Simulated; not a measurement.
Q: Ionisation of neutral plutonium, [Rn] 5f6 7s2, to [Rn] 5f6 7s1 as the strength of local exchange is varied. Method: Dirac Kohn-Sham, Slater X-alpha exchange (alpha = 2/3 is LDA exchange), no correlation, spin-unpolarised, spherical densities, point nucleus; open shells fill j = l - 1/2 first; computed with a radial shooting solver on a logarithmic mesh with Libxc functionals.

| alpha | E(Pu) (hartree) | exchange (hartree) | IE (eV) | -e of the level emptied (eV) | <r> of it (bohr) |
|---|---|---|---|---|---|
| 0.628 | -29639.8946 | -445.6141 | 5.508 | 3.046 (7s1/2) | 4.242 |
| 0.667 | -29667.5817 | -473.7545 | 5.681 | 3.197 (7s1/2) | 4.202 |
| 0.682 | -29678.2379 | -484.5920 | 5.750 | 3.257 (7s1/2) | 4.187 |
| 0.945 | -29865.7280 | -675.8894 | 7.065 | 4.461 (7s1/2) | 3.917 |
| 0.983 | -29892.9194 | -703.7296 | 7.270 | 4.653 (7s1/2) | 3.880 |
| 0.989 | -29897.2152 | -708.1300 | 7.303 | 4.684 (7s1/2) | 3.874 |
| 1.032 | -29928.0198 | -739.7032 | 7.540 | 4.906 (7s1/2) | 3.833 |
| x | -29603.7296 | -408.8953 | 5.292 | 2.871 (7s1/2) | 4.289 |

Which alpha was used in the last row?

A: alpha = 0.577. NIST Atomic Spectra Database: 6.026 eV (measured). The Delta-SCF value meets it near alpha = 0.74. Spin polarisation and multiplet splitting are left out, so open shells lie too high by an amount that depends on their filling.

Beside tabulated values, note that spin-unpolarised runs miss the spin-polarisation part of the exchange energy of open shells.

Cost: 16 timed runs behind this took 0.16 to 0.93 s of wall time each (median 0.17 s), on one thread (processor not recorded).
